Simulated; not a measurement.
The first iterations of a band of CH4N2Si (8 atoms, charge 0, multiplicity 1).

Computed with RKS PBE0-D4/cc-pVDZ.

```yaml
movable_images: 5
climbing_image: yes
spring: 5.0 eV/Å²
optimiser: quadratic models (default)
start_path: through a guess of the saddle point
force_threshold: 0.05 eV/Å
iteration_limit: 60
end_points: relaxed
```

First end point:

```xyz
8
Properties=species:S:1:pos:R:3
N -0.399 1.584 -0.151
C 0.107 0.349 0.044
N 1.280 -0.051 0.417
Si 0.132 -1.440 0.205
H 0.272 2.343 -0.234
H -1.244 1.669 -0.697
H 0.277 -2.324 -0.988
H -0.423 -2.130 1.405
```

Last end point:

```xyz
8
Properties=species:S:1:pos:R:3
N -0.927 1.703 -0.456
C -0.316 0.635 -0.161
N 0.957 0.359 0.255
Si 0.111 -1.172 0.154
H 1.734 0.991 0.425
H -1.891 1.494 -0.728
H 0.524 -2.125 -0.922
H -0.192 -1.884 1.433
```

| iteration | highest image above the first end (eV) | largest band force component (eV/Å) |
| --- | --- | --- |
| 1 | 4.502 | 8.849 |
| 2 | 3.606 | 4.933 |
| 3 | 2.821 | 2.332 |
| 4 | 2.522 | 2.089 |

Does the band converge within its limit, and where does its top end?

The run converged. It ended after 12 iterations with the highest image 2.398 eV above the first end. Neighbouring images differ by up to 1.4 eV, so the band resolves the path poorly. A vibrational analysis at the climbing image gives one clearly imaginary mode, 1887i cm⁻¹: a first-order saddle point. The orbitals stay closed-shell, which can raise the energy where a bond breaks towards radicals; this wasn't checked here.

Run time: 2.4 min on 1 CPU thread of a shared host.
